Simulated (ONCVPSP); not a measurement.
PBE ONCV dataset for antimony, fully relativistic all-electron reference.

Sb (Z = 51), optimised norm-conserving Vanderbilt (ONCV), made with ONCVPSP 4.0.1 (PBE, fully relativistic). Core [Ar] 3d10, reference 4s2 4p6 4d10 5s1.75 5p3.25. Waves: 4s+5s: rc 0.40 bohr, ncon 4, nbas 8, qcut 23.1 1/bohr, 2 projectors; 4p+5p: rc 1.15 bohr, ncon 4, nbas 7, qcut 10.6 1/bohr, 2 projectors; 4d: rc 1.05 bohr, ncon 4, nbas 7, qcut 8.8 1/bohr, 2 projectors, debl 0.4 Ha. Local part: polynomial inside 0.30 bohr (lpopt 5, dvloc0 4 Ha). Core correction: polynomial model core, fcfact 0.45.

Open shells are filled in proportion to 2j + 1.

All-electron outer shells of the reference configuration (PBE, scalar-relativistic, ld1.x):

```csv
shell,level (eV),outermost node (bohr),outermost maximum (bohr)
3p,-750.77,0.13,0.29
3d,-516.24,–,0.24
4s,-149.21,0.39,0.73
4p,-102.16,0.39,0.76
4d,-33.86,0.38,0.84
5s,-13.04,0.95,1.90
5p,-4.98,1.04,2.32
```

(1) Does the generator finish with these settings?

Answers

(1) No. ONCVPSP 4.0.1 stopped with "ERROR pspot: first pseudo wave function has node, program will stop": the optimised pseudo-wave of the first projector has a node, so the radial equation cannot be inverted for a potential. It happened in the s channel.

Time and hardware: the ONCVPSP run behind this lasted 1.5 s of wall time on one thread (processor not recorded).
